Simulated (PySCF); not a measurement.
[Ta(NH2)4(CH3)], neutral singlet in the gas phase. 

Z-matrix (Å, degrees):
```
Ta
N 1 2.0254
H 2 1.0178 1 127.32
H 2 1.0214 3 108.44 1 -163.17
N 1 2.0259 2 86.44 3 -124.77
H 5 1.0179 1 127.31 2 23.51
H 5 1.0212 6 108.46 4 163.21
N 1 2.0269 2 86.15 3 25.55
H 8 1.0177 1 127.39 2 -124.46
H 8 1.0213 9 108.50 1 -163.04
N 1 2.0274 2 149.33 3 -49.04
H 11 1.0177 1 127.38 2 -51.55
H 11 1.0211 12 108.50 7 163.00
C 1 2.1699 2 104.42 3 131.05
H 14 1.1035 1 111.44 2 153.21
H 14 1.1035 15 108.08 1 -122.79
H 14 1.1040 15 107.95 16 -116.52
```
Charge 0, spin multiplicity 1.

All levels are single points at this geometry (r2SCAN-D4/def2-SVP); Pople sets use spherical d functions. Orbital energies aren't observables, and empty levels follow the basis.

PBE-D3(BJ)/def2-TZVP in PySCF gives gap (eV) = 3.81.

Q: Estimate the gap (eV) from each of these levels: TPSSh-D3(BJ)/def2-TZVP in PySCF; B3LYP/6-311+G** (LANL2DZ on Ta) in PySCF; B3LYP/6-31G* (LANL2DZ on Ta) in PySCF; B3LYP/LANL2DZ in PySCF; HF/6-31G* (LANL2DZ on Ta) in PySCF.

A: 
```json
[
 {"level": "TPSSh-D3(BJ)/def2-TZVP in PySCF", "gap (eV)": "4.85"},
 {"level": "B3LYP/6-311+G** (LANL2DZ on Ta) in PySCF", "gap (eV)": "5.32"},
 {"level": "B3LYP/6-31G* (LANL2DZ on Ta) in PySCF", "gap (eV)": "5.43"},
 {"level": "B3LYP/LANL2DZ in PySCF", "gap (eV)": "5.50"},
 {"level": "HF/6-31G* (LANL2DZ on Ta) in PySCF", "gap (eV)": "12.46"}
]
```
